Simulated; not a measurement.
Species: the vanadium ion V3+. Configuration: [Ar] 3d1.75 4s0.25 (fractional occupations, a model configuration). Calculated with a radial shooting solver on a logarithmic mesh with Libxc functionals: Dirac Kohn-Sham, BLYP, spin-unpolarised, spherical densities, finite nucleus; open shells fill j = l - 1/2 first; Fermi nuclear charge, rms radius 3.6002 fm.

Unscreened Slater integrals over Kohn-Sham orbitals (cm^-1). Large and small components are both included. Empty in this configuration: 3d5/2.

F0(4s1/2,4s1/2): 78851
F0(4s1/2,3d3/2): 97285
G2(4s1/2,3d3/2): 13120
F0(4s1/2,3p3/2): 99432
G1(4s1/2,3p3/2): 8093.2
F0(4s1/2,3p1/2): 99528
G1(4s1/2,3p1/2): 8038.1
F0(4s1/2,3d5/2): 97252
G2(4s1/2,3d5/2): 13174
F0(3d3/2,3d3/2): 173230
F2(3d3/2,3d3/2): 81660
F0(3d3/2,3p3/2): 184990
F2(3d3/2,3p3/2): 88641
G1(3d3/2,3p3/2): 110070
G3(3d3/2,3p3/2): 66962
F0(3d3/2,3p1/2): 185640
G1(3d3/2,3p1/2): 110530
F0(3d3/2,3d5/2): 173030
F2(3d3/2,3d5/2): 81578
G2(3d3/2,3d5/2): 81533
G4(3d3/2,3d5/2): 51036
F0(3p3/2,3p3/2): 199840
F2(3p3/2,3p3/2): 100480
F0(3p3/2,3p1/2): 200610
G2(3p3/2,3p1/2): 100800
F0(3p3/2,3d5/2): 184760
F2(3p3/2,3d5/2): 88539
G1(3p3/2,3d5/2): 109980
G3(3p3/2,3d5/2): 66903
F0(3p1/2,3p1/2): 201390
F0(3p1/2,3d5/2): 185410
G3(3p1/2,3d5/2): 67092
F0(3d5/2,3d5/2): 172830
F2(3d5/2,3d5/2): 81496
F4(3d5/2,3d5/2): 51013

Run time: the run behind this needed 0.08 s (wall time) on one thread (processor not recorded).
